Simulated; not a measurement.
Reactions of CH₆GeSSi (`S[SiH]1[CH2][GeH2]1`).

Isolated molecules relaxed with PBE0-D4/def2-TZVP; ΔE leaves out vibrations. CBS: MP2 limit from def2 TZ/QZ plus the TZ coupled-cluster correction, frozen cores. This one scheme is used for every species, atoms too. No spin–orbit coupling; open shells (•) take unrestricted orbitals. Spin–orbit coupling would lower the free atoms: a little for C, S, Si; clearly for Ge. Bonds to Ge are less sure, by a few kJ/mol each and by 10 to 20 or more in all where they break to atoms, as the def2 sets lack core-valence functions. Scalar relativity is left out up to krypton. Each species was taken in one conformer, which may not be the lowest.

```
                                                       reaction  MP2/CBS(def2) (kJ/mol)  HF/CBS(def2) (kJ/mol)  CCSD(T)/CBS(def2) (kJ/mol)
     `S[SiH]1[CH2][GeH2]1` + HCl → `Cl[SiH]1[CH2][GeH2]1` + H₂S                     -32                    -45                         -33
                   `S[SiH]1[CH2][GeH2]1` → `C1[SiH2][GeH2][S]1`                     -46                    -61                         -46
       `S[SiH]1[CH2][GeH2]1` + H₂ → `[CH2]1[SiH2][GeH2]1` + H₂S                      51                     14                          40
                  `S[SiH]1[CH2][GeH2]1` → `[SiH3][C](=S)[GeH3]`                     118                     84                         109
                `S[SiH]1[CH2][GeH2]1` → `[SiH3][CH]1[S][GeH2]1`                      12                      8                          17
             `S[SiH]1[CH2][GeH2]1` → C• + Ge• + 6 H• + S• + Si•                    3122                   2229                        3112
      `S[SiH]1[CH2][GeH2]1` + CH₄ → `C[SiH]1[CH2][GeH2]1` + H₂S                      68                     61                          63
               `S[SiH]1[CH2][GeH2]1` → `[CH2]1[SiH2][S][GeH2]1`                    -163                   -180                        -156
`S[SiH]1[CH2][GeH2]1` + SiH₄ → `[SiH3][SiH]1[CH2][GeH2]1` + H₂S                      53                     55                          45
      `S[SiH]1[CH2][GeH2]1` + H–F → `F[SiH]1[CH2][GeH2]1` + H₂S                     -52                    -89                         -59
```

Largest T1 diagnostic: 0.014, for `[SiH3][C](=S)[GeH3]`.

Wall-clock times of runs on species here (2 to 12 atoms): PBE0-D4/def2-TZVP vibrational analysis (8 runs), 0.15 s to 2 min each; PBE0-D4/def2-TZVP relaxation (16 runs), 0.15 to 68 s each. They ran on 2 to 4 threads of various Arm Neoverse and Intel Xeon processors (where recorded). Some hosts were shared, so the times are rough. The program was a development build.
